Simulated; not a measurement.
All-electron atom: Es72+ in [Ar] 3d9.

Method: Dirac Kohn-Sham, PBE, spin-unpolarised, spherical densities, finite nucleus; open shells fill j = l - 1/2 first; Fermi nuclear charge, rms radius 5.85 fm (estimated from 0.836 A^(1/3) + 0.57 fm); computed with a radial shooting solver on a logarithmic mesh with Libxc functionals.

Energy parts (hartree):
total: -28808.3953
kinetic: 37917.2960
electron-nucleus: -70233.3435
Hartree: 3857.4167
exchange-correlation: -349.7646

Orbitals (lengths in bohr, moments of r in powers of bohr):
orbital	occ.	eigenvalue (hartree)	<r>	<r^4>	<r^2>
1s1/2	2	-5284.174	0.01220	1.313e-07	0.0002115
2s1/2	2	-1165.009	0.05017	0.00001688	0.003056
2p1/2	2	-1135.182	0.04011	9.358e-06	0.002062
2p3/2	4	-929.7823	0.05125	0.00002011	0.003201
3s1/2	2	-426.8905	0.1284	0.0005448	0.01902
3p1/2	2	-413.7084	0.1197	0.0004483	0.01683
3p3/2	4	-362.6572	0.1380	0.0007516	0.02211
3d3/2	4	-343.0353	0.1180	0.0004492	0.01622
3d5/2	5	-332.8731	0.1232	0.0005176	0.01758

The highest occupied level is 3d5/2 at -9057.9 eV. For comparison, the ionisation energy in NIST's Atomic Spectra Database is 9140 eV (theoretical). In exact Kohn-Sham theory the highest level is minus the ionisation energy, but local and semilocal functionals leave it too shallow, through self-interaction and a potential that decays too fast; potentials with the right tail come closer.

Beside tabulated values, note that spin-unpolarised runs miss the spin-polarisation part of the exchange energy of open shells.

Run time: the run behind this needed 0.07 s on one thread (processor not recorded).
